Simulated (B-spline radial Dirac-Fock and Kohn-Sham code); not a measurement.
Form factor and incoherent scattering function of Be³⁺

System: the Be³⁺ ion, 1s1.

Input of the calculation (task.json; shells as n, l, electrons):

```json
{"items": [{
  "Z": 4,
  "q": 3,
  "cfg": [[1, 0, 1]],
  "A": 9,
  "rrms": 2.519,
  "do": ["scatter"],
  "s": [0.0, 0.09, 0.1, 0.12, 0.14, 0.17, 0.2, 0.23, 0.27, 0.32, 0.37, 0.44, 0.51, 0.6, 0.71, 0.83, 0.98, 1.15, 1.35, 1.59, 1.86, 2.19, 2.57],
  "pz": [0, 0.1, 0.2, 0.3, 0.4, 0.5, 0.6, 0.8, 1.0, 1.2, 1.4, 1.6, 1.8, 2.0, 2.5, 3.0, 4.0, 5.0, 7.0, 10.0, 15.0, 20.0, 30.0, 40.0, 60.0, 100.0],
  "hv_scatter": [2000, 5000, 8047.8, 20000, 30000, 50000, 500000, 1000000]
}]}
```

Run with: `python xray_run.py task.json out`

Method: relativistic Hartree-Fock (Dirac-Fock) wave functions, averaged over the configuration. Computed with a B-spline atomic structure program. f₀ is the Fourier transform of the spherical electron density, S the Waller-Hartree incoherent function, and s = sin θ/λ. The electron scattering factor follows from the Mott-Bethe formula f_e = 0.023934 Å⁻¹·(Z − f₀)/s².

| s (Å⁻¹) | f₀ | S | f_e (Å) |
| --- | --- | --- | --- |
| 0 | 1.000 | 0.000 | – |
| 0.09 | 0.989 | 0.022 | 8.897 |
| 0.1 | 0.986 | 0.027 | 7.213 |
| 0.12 | 0.980 | 0.039 | 5.019 |
| 0.14 | 0.973 | 0.052 | 3.696 |
| 0.17 | 0.961 | 0.076 | 2.517 |
| 0.2 | 0.947 | 0.103 | 1.827 |
| 0.23 | 0.931 | 0.134 | 1.389 |
| 0.27 | 0.906 | 0.178 | 1.016 |
| 0.32 | 0.872 | 0.239 | 0.731 |
| 0.37 | 0.835 | 0.303 | 0.553 |
| 0.44 | 0.778 | 0.395 | 0.398 |
| 0.51 | 0.719 | 0.484 | 0.302 |
| 0.6 | 0.641 | 0.589 | 0.223 |
| 0.71 | 0.550 | 0.697 | 0.164 |
| 0.83 | 0.459 | 0.789 | 0.123 |
| 0.98 | 0.362 | 0.869 | 0.091 |
| 1.15 | 0.273 | 0.925 | 0.067 |
| 1.35 | 0.196 | 0.962 | 0.050 |
| 1.59 | 0.133 | 0.982 | 0.037 |
| 1.86 | 0.087 | 0.992 | 0.027 |
| 2.19 | 0.054 | 0.997 | 0.020 |
| 2.57 | 0.032 | 0.999 | 0.014 |

f₀ starts at the number of electrons, 1, and has fallen to half at s ≈ 0.78 Å⁻¹. The sum of ⟨r²⟩ over the electrons is 0.1874 bohr². For an ion f_e diverges as s goes to zero, because of the net charge.
